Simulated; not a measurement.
Minus the highest occupied eigenvalue as an estimate of the ionisation energy, F to F8+. The LB94 potential has the -1/r tail that LDA and GGA lack but no energy functional. Calculated with a radial shooting solver on a logarithmic mesh with Libxc functionals: non-relativistic Kohn-Sham, LB94 model potential, spin-polarised, spherical densities, point nucleus; open shells are filled with parallel spins first.

species,configuration,HOMO,-e(HOMO) (eV),<r> (bohr),"IE, NIST (eV)",kind
F,[He] 2s2 2p5,2p down,17.592,1.09,17.423,exp.
F+,[He] 2s2 2p4,2p down,34.822,0.983,34.971,exp.
F2+,[He] 2s2 2p3,2p up,60.507,0.878,62.708,semi-emp.
F3+,[He] 2s2 2p2,2p up,84.880,0.815,87.18,semi-emp.
F4+,[He] 2s2 2p1,2p up,111.68,0.761,114.25,semi-emp.
F5+,[He] 2s2,2s,153.98,0.808,157.16,exp.
F6+,[He] 2s1,2s up,183.83,0.778,185.19,exp.
F7+,[He],1s,936.32,0.175,953.90,theory
F8+,1s1,1s up,1081.9,0.167,1103.1,theory

Reference values: NIST Atomic Spectra Database (exp. = measured, semi-emp. = semi-empirical, theory = theoretical value adopted there). Open shells are spherical and high-spin; term and fine-structure splittings are not resolved.

Run times: 9 timed runs behind this needed 0.02 to 3.2 s of wall time each (median 0.06 s), on one thread (processor not recorded).
